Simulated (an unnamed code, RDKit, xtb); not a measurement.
System: CH2NO (charge +1, singlet). It need not be the lowest isomer of its formula. SMILES: [NH2+]=C=O

Atoms: N1, C2, O3, H4, H5. Bonds: N1-C2, N1-H4, N1-H5, C2-O3.

Optimised bond lengths (Å) and angles (degrees) at several levels: GFN-FF with xtb; UFF with RDKit; GFN1-xTB with xtb; HF/def2-TZVP with the unnamed code; PBE/def2-TZVP with the unnamed code. UFF takes its bond lengths from assigned atom types and bond orders, and was run on the other resonance form, NC#[O+], with a single N1-C2 bond and a triple C2-O3 bond.

```
coordinate  GFN-FF    UFF  GFN1-xTB  HF/def2-TZVP  PBE/def2-TZVP
----------  ------  -----  --------  ------------  -------------
N1-C2        1.306  1.399     1.250         1.262          1.274
N1-H4        1.002  1.043     1.018         1.005          1.028
C2-O3        1.145  1.128     1.119         1.097          1.139
C2-N1-H4     123.2  120.0     121.2         120.0          120.5
H4-N1-H5     113.7  120.0     117.7         120.1          119.1
```
